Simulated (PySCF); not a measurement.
Field gradients from PBE0/pcSseg-1 densities (PySCF, non-relativistic) at PBE0-D3(BJ)/def2-SVP geometries, isolated species, one conformer each; χzz is the principal value of largest magnitude, with Q(14N) = 0.02044 b, Q(11B) = 0.04059 b, Q(17O) = −0.0256 b. Where η is near 1, a small change in the tensor can flip the sign of χzz. With so small a basis the couplings can be 20 % off.

(1) These 14N couplings (χzz in MHz, η) are listed in rising order: (-6.636, 0.04); (-5.605, 0.19); (-4.181, 0.12); (-3.778, 0.22); (-3.005, 0.15); (-1.928, 0.67). Assign them to: the C=N nitrogen of `CO/C=N\[SiH3]`; the primary amine nitrogen of `NC[SiH2]C=O`; the C=N nitrogen of `CO/C=N/[SiH3]`; N8 (pyrrole-type nitrogen) in `[CH3:1][O:2][CH2:3][c:4]1[cH:5][n:6][cH:7][n:8]1[SiH3:9]`; the tertiary amine nitrogen of `CN(C)[C@H]1CC[SiH2][SiH2]1`; the nitrogen bonded to B and 3 C of `[BH3-][N+](C)(C)CC(F)F`.

(2) Rank these 11B sites by the size of the quadrupole coupling, smallest first.
A. B7 (three-coordinate boron) in `[Cl:1][B:2]([Cl:3])[C@H:4]1[CH2:5][S:6][BH:7][S:8]1`
B. The four-coordinate boron of `[BH3-][N+](C)(C)CC(F)F`
C. The three-coordinate boron of `C=C1CC[C@H]1B(C)C`

(3) Rank these 17O sites by the size of the quadrupole coupling, smallest first.
A. The ether oxygen of `COCc1cncn1[SiH3]`
B. The silanol oxygen of `C/C=N/[SiH2]O`
C. The oxygen bonded to 2 C of `CO/C=N/[SiH3]`
D. The carbonyl oxygen of `NC[SiH2]C=O`

Results:

(1) -6.636 MHz, η 0.04: the tertiary amine nitrogen of `CN(C)[C@H]1CC[SiH2][SiH2]1`; -5.605 MHz, η 0.19: the primary amine nitrogen of `NC[SiH2]C=O`; -4.181 MHz, η 0.12: the C=N nitrogen of `CO/C=N\[SiH3]`; -3.778 MHz, η 0.22: the C=N nitrogen of `CO/C=N/[SiH3]`; -3.005 MHz, η 0.15: the nitrogen bonded to B and 3 C of `[BH3-][N+](C)(C)CC(F)F`; -1.928 MHz, η 0.67: N8 (pyrrole-type nitrogen) in `[CH3:1][O:2][CH2:3][c:4]1[cH:5][n:6][cH:7][n:8]1[SiH3:9]`.

(2) B (2.345 MHz), A (3.380 MHz), C (5.426 MHz).

(3) B (8.934 MHz), C (10.36 MHz), A (11.80 MHz), D (13.27 MHz).

All sites together:

| nucleus | site | Vzz (au) | η | χzz (MHz) |
| --- | --- | --- | --- | --- |
| 14N | the C=N nitrogen of CO/C=N\[SiH3] | -0.871 | 0.12 | -4.181 |
| 14N | the primary amine nitrogen of NC[SiH2]C=O | -1.167 | 0.19 | -5.605 |
| 14N | the C=N nitrogen of CO/C=N/[SiH3] | -0.787 | 0.22 | -3.778 |
| 14N | N8 (pyrrole-type nitrogen) in [CH3:1][O:2][CH2:3][c:4]1[cH:5][n:6][cH:7][n:8]1[SiH3:9] | -0.402 | 0.67 | -1.928 |
| 14N | the tertiary amine nitrogen of CN(C)[C@H]1CC[SiH2][SiH2]1 | -1.382 | 0.04 | -6.636 |
| 14N | the nitrogen bonded to B and 3 C of [BH3-][N+](C)(C)CC(F)F | -0.626 | 0.15 | -3.005 |
| 11B | B7 (three-coordinate boron) in [Cl:1][B:2]([Cl:3])[C@H:4]1[CH2:5][S:6][BH:7][S:8]1 | 0.354 | 0.54 | 3.380 |
| 11B | the four-coordinate boron of [BH3-][N+](C)(C)CC(F)F | 0.246 | 0.04 | 2.345 |
| 11B | the three-coordinate boron of C=C1CC[C@H]1B(C)C | 0.569 | 0.05 | 5.426 |
| 17O | the carbonyl oxygen of NC[SiH2]C=O | -2.207 | 0.66 | 13.27 |
| 17O | the ether oxygen of COCc1cncn1[SiH3] | 1.962 | 0.95 | -11.80 |
| 17O | the silanol oxygen of C/C=N/[SiH2]O | 1.485 | 0.61 | -8.934 |
| 17O | the oxygen bonded to 2 C of CO/C=N/[SiH3] | 1.722 | 0.39 | -10.36 |

Timing: 9 timed runs behind this (PBE0/pcSseg-1 NMR shielding; inputs of 12 to 23 atoms) took 8.3 to 98 s of wall time each (median 22 s), on one thread of various Arm Neoverse and Intel Xeon processors (where recorded). Some hosts were shared with other jobs, which can slow a run.
